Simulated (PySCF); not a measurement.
Level of theory: B3LYP-D3(BJ)/def2-TZVP // PBE0-D3(BJ)/def2-SVP in PySCF. All species are isolated molecules in the gas phase. One relaxed conformer stands for a flexible species; it need not be the lowest. B3LYP has the VWN-RPA correlation part, as in Gaussian. Delta-SCF ions had no search for a lower state. Excitations are Tamm–Dancoff values on a coarser integration grid. The basis has no diffuse functions, so Rydberg states are missing or too high.

Reference species: [Ga(CH3)3(NH3)] (neutral, multiplicity 1).

```
Property                                  Value
--------------------------------------  -------
S1 oscillator strength                    0.012
vertical ionisation energy (Delta-SCF)  8.59 eV
S1–T1 gap (TDA)                         0.08 eV
```

After one change: the S1 oscillator strength hardly moves; the vertical ionisation energy (Delta-SCF) rises by 0.30 eV; the S1–T1 gap (TDA) falls by 0.04 eV.

### Question
What was changed between the two runs? The new species is one of these.
A) [Ga(CH3)3(pyridine)]
B) [Ga(CH3)3(O(CH3)2)]
C) [Ga(CH3)3(S(CH3)2)]
D) [Ga(CH3)3(H2S)]

### Answer
D, [Ga(CH3)3(H2S)]
